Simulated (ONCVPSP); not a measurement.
**Plane-wave convergence, ONCV potential for iron (Fe)**

| Item | Value |
| --- | --- |
| Element | Fe |
| Generator | ONCVPSP 4.0.1 |
| Type | optimised norm-conserving Vanderbilt (ONCV) |
| Functional | LDA (Perdew-Wang 92) |
| Relativity | fully relativistic |
| Frozen core | [Ne] |
| Valence charge | 16 |
| Reference configuration | 3s2 3p6 3d6 (charge +2) |
| Partial waves | 3s: rc 0.90 bohr, ncon 5, nbas 10, qcut 7.7 1/bohr, 3 projectors, debl 2.7 Ha; 3p: rc 1.30 bohr, ncon 4, nbas 8, qcut 12.4 1/bohr, 2 projectors, debl 1.1 Ha; 3d: rc 1.55 bohr, ncon 5, nbas 10, qcut 8.9 1/bohr, 3 projectors, debl 3.3 Ha |
| Local potential | polynomial inside 0.75 bohr (lpopt 5, dvloc0 0 Ha) |
| Core correction | polynomial model core, fcfact 0.5 |

Open shells are filled in proportion to 2j + 1.

In the s channel the program set the typed energies aside and used -4.117, 0.250, 2.950 Ha. In the p channel the program set the typed energies aside and used -2.865, 0.250 Ha (j = l + 1/2; the other j can differ).

Question: For each optimised wave give the share of its norm inside rc, the residual kinetic energy above qcut (Ha) and the cutoffs (Ha) for errors of 10, 1, 0.1 and 0.01 mHa per electron.

Answer:

```tsv
wave	norm inside rc	residual KE	10 mHa	1 mHa	0.1 mHa	0.01 mHa
3s	0.659	2.8e-02	63.5	324.2	377.4	411.2
s projector 2	0.022	3.2e-03	22.4	38.3	133.2	404.6
s projector 3	0.019	5.6e-03	25.9	44.9	135.2	330.4
3p j=3/2	0.891	7.6e-09	27.4	36.3	44.3	51.9
p projector 2 j=3/2	0.032	2.1e-09	18.9	27.7	35.5	42.2
3p j=1/2	0.896	7.6e-09	28.2	37.1	45.5	53.1
p projector 2 j=1/2	0.032	1.9e-09	19.3	28.4	36.6	43.5
3d j=5/2	0.820	4.9e-04	31.9	37.9	105.4	158.3
d projector 2 j=5/2	0.115	1.9e-03	34.0	44.4	168.0	195.7
d projector 3 j=5/2	0.070	7.1e-03	38.3	56.0	103.1	187.1
3d j=3/2	0.822	4.9e-04	32.0	37.9	106.1	158.4
d projector 2 j=3/2	0.116	1.9e-03	34.0	44.5	168.5	195.8
d projector 3 j=3/2	0.070	7.2e-03	38.3	56.2	103.3	187.3
```

The occupied waves need 324 Ha and 377 Ha for 1 and 0.1 mHa. Note: ghosts flagged at negative energy: s at -38047.5 eV; GHOST(+) flagged for d5/2 at 261.1 eV. A true bound ghost makes a file unfit for plane-wave use.

Time and hardware: the ONCVPSP run behind this took 13 s on one thread (processor not recorded).
